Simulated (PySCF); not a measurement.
Ga(F)2(OH)(OH2) (F2GaH3O2), SMILES O.[OH][Ga]([F])[F] (of its parts, which are bonded in the computed structure), neutral, multiplicity 1.

Geometry: PBE0-D3(BJ)/def2-SVP. The structure was generated by enumeration; whether it is a known compound was not checked. One conformer was computed; it need not be the lowest.

Level of theory: PySCF with TDDFT-PBE/def2-SVPD.

Vertical excitations. Gas-phase values at a fixed geometry.

Problem. List the lowest excited states. (Estimate from the structure and the level; the computed values follow.)

Solution. 
```json
[
 {"state": "S1", "energy (eV)": "5.60", "λ (nm)": "222", "f": "0.029", "main pairs": "HOMO→LUMO 99 %"},
 {"state": "S2", "energy (eV)": "6.31", "λ (nm)": "197", "f": "0.048", "main pairs": "HOMO−1→LUMO 95 %"},
 {"state": "S3", "energy (eV)": "6.69", "λ (nm)": "185", "f": "0.019", "main pairs": "HOMO−2→LUMO 98 %"},
 {"state": "S4", "energy (eV)": "6.78", "λ (nm)": "183", "f": "0.001", "main pairs": "HOMO−3→LUMO 98 %"},
 {"state": "S5", "energy (eV)": "6.84", "λ (nm)": "181", "f": "0.009", "main pairs": "HOMO→LUMO+1 96 %"},
 {"state": "S6", "energy (eV)": "6.96", "λ (nm)": "178", "f": "0.048", "main pairs": "HOMO−4→LUMO 96 %"},
 {"state": "S7", "energy (eV)": "7.25", "λ (nm)": "171", "f": "0.043", "main pairs": "HOMO−5→LUMO 96 %"},
 {"state": "S8", "energy (eV)": "7.65", "λ (nm)": "162", "f": "0.058", "main pairs": "HOMO−1→LUMO+1 83 %"},
 {"state": "S9", "energy (eV)": "7.82", "λ (nm)": "159", "f": "0.019", "main pairs": "HOMO→LUMO+2 91 %"},
 {"state": "S10", "energy (eV)": "7.91", "λ (nm)": "157", "f": "0.003", "main pairs": "HOMO−2→LUMO+1 91 %"},
 {"state": "T1", "energy (eV)": "5.33", "λ (nm)": "233", "f": "0", "main pairs": "HOMO→LUMO 99 %"},
 {"state": "T2", "energy (eV)": "5.97", "λ (nm)": "208", "f": "0", "main pairs": "HOMO−1→LUMO 99 %"},
 {"state": "T3", "energy (eV)": "6.50", "λ (nm)": "191", "f": "0", "main pairs": "HOMO−2→LUMO 99 %"},
 {"state": "T4", "energy (eV)": "6.59", "λ (nm)": "188", "f": "0", "main pairs": "HOMO→LUMO+1 89 %"}
]
```
Triplets are in the Tamm–Dancoff approximation, which puts them higher than full response would, so one can lie above its singlet here.
